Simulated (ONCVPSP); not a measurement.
Scattering properties, ONCV potential for copper

Cu, optimised norm-conserving Vanderbilt (ONCV), made with ONCVPSP 4.0.1 (Wu-Cohen, scalar-relativistic). Core [Ne], reference 3s2 3p6 3d10 (charge +1). Waves: 3s: rc 1.20 bohr, ncon 5, nbas 8, qcut 7.8 1/bohr, 1 projector; 3p: rc 1.05 bohr, ncon 4, nbas 9, qcut 15.9 1/bohr, 1 projector; 3d: rc 1.05 bohr, ncon 4, nbas 8, qcut 15.9 1/bohr, local. Local part: the d channel. Core correction: none.

The phase is arctan(r·R′/R) of the radial function R(r), unwrapped; energies in Ha, scanned from -6 to 5 Ha. A pole is an energy at which the radial function vanishes at the test radius. The pseudo phase is shifted by a multiple of π to meet the all-electron one at the reference energy, and phase errors are pseudo minus all-electron; the curves can meet again beyond the range given. Levels narrower than the energy grid can be missing from the lists of poles.

| channel | radius (bohr) | reference energy (Ha) | poles, all-electron | poles, pseudo | unbroken range about the reference energy with phases within 0.05 rad | phase error 1 Ha above the reference energy (rad) |
| --- | --- | --- | --- | --- | --- | --- |
| s | 1.21 | -4.52 | -3.82 | -3.82, 0.96 | below -1.6 | -0.003 |
| p | 1.06 | -2.96 | -1.25 | -1.22 | below 3.6 | +0.002 |
| d | 1.06 | -0.50 | 1.28 | 1.41 | below 2.8 | +0.007 |

Note: no bound ghost flagged; GHOST(+) flagged for s at 14.9 eV.

Phases in the s channel:

```
E (Ha)  all-electron  pseudo
 -5.96         0.721   0.717
 -5.40        -0.044  -0.051
 -4.84        -1.058  -1.059
 -4.28        -1.434  -1.434
 -3.72        -1.591  -1.593
 -3.16        -1.685  -1.690
 -2.60        -1.754  -1.766
 -2.04        -1.815  -1.842
 -1.48        -1.877  -1.935
 -0.92        -1.947  -2.090
 -0.36        -2.033  -2.511
  0.20        -2.148  -3.947
  0.76        -2.313  -4.618
  1.32        -2.564  -4.836
  1.88        -2.936  -4.978
  2.44        -3.386  -5.117
  3.00        -3.773  -5.293
  3.56        -4.037  -5.552
  4.12        -4.207  -5.951
  4.68        -4.322  -6.458
```

Run time: the ONCVPSP run behind this took 2.4 s (wall time) on one thread (processor not recorded).
